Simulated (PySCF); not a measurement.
## Working out the ionisation energy of P⁺

P⁺ [Ne] 3s2 3p2 (3P) → P²⁺ [Ne] 3s2 3p1 (2P). Computed with PySCF 2.14 in dyall-v3z, with the spin-free X2C one-electron Hamiltonian (Gaussian nucleus). Frozen: [Ne]; the 26 highest virtual orbitals dropped. Energies in hartree (1 hartree = 27.21139 eV):

| part | P⁺ (lower) | P²⁺ (upper) |
| --- | --- | --- |
| UHF | -341.173159 | -340.469119 |
| CCSD correlation | -0.082929 | -0.065162 |
| (T) | -0.002292 | -0.001038 |

Q: What does Hartree-Fock give?

A: (-340.469119) − (-341.173159) = 0.704040 hartree = 19.158 eV.

Q: What do CCSD and CCSD(T) give?

A: The CCSD correlation energies differ by 0.017767 hartree = 0.483 eV and the triples by 0.001254 hartree = 0.034 eV, so CCSD gives 19.641 eV and CCSD(T) 19.675 eV.

A first-order spin-orbit estimate adds -0.007 eV to CCSD(T) (valence), giving 19.668 eV against 19.769 eV (semi-empirical (NIST evaluation); NIST Atomic Spectra Database, ionization energies).

What remains against the reference includes basis incompleteness, the frozen core and higher excitations.
